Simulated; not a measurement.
Cu3+, 26 electrons, occupied as [Ar] 3d7 4s1 (not the ground configuration).

Method: scalar-relativistic Kohn-Sham, LDA (Slater exchange, Perdew-Wang correlation), spin-unpolarised, spherical densities, point nucleus; computed with a radial shooting solver on a logarithmic mesh with Libxc functionals.

Energy parts (eV):
| part | energy |
|---|---|
| total | -44873.818 |
| kinetic | 45527.643 |
| electron-nucleus | -106714.303 |
| Hartree | 18028.349 |
| exchange-correlation | -1715.507 |

Orbitals (lengths in bohr, moments of r in powers of bohr; r(max) is where P^2 peaks; r(90%) holds 90 % of the orbital's charge):
| orbital | occ. | eigenvalue (eV) | r(max) | <r> | <1/r> | r(90%) |
|---|---|---|---|---|---|---|
| 1s | 2 | -8889.941 | 0.03417 | 0.05221 | 29.11 | 0.0933 |
| 2s | 2 | -1118.708 | 0.1970 | 0.2357 | 6.315 | 0.365 |
| 2p | 6 | -974.5714 | 0.1582 | 0.2067 | 6.204 | 0.338 |
| 3s | 2 | -169.1765 | 0.6102 | 0.7011 | 2.030 | 1.05 |
| 3p | 6 | -126.5193 | 0.6133 | 0.7281 | 1.892 | 1.12 |
| 3d | 7 | -57.4453 | 0.5748 | 0.8162 | 1.583 | 1.37 |
| 4s | 1 | -37.6914 | 1.767 | 1.989 | 0.6654 | 2.89 |

The highest occupied level is 4s at -37.691 eV. Summed over all electrons, <r^2> = 15.65 bohr^2, which gives a Langevin (diamagnetic) susceptibility term of -12.4 x 10^-6 cm^3/mol. The density falls to 0.001 e/bohr^3 at r = 3.18 bohr.

Time and hardware: the calculation behind this took 0.09 s of wall time on one thread (processor not recorded).
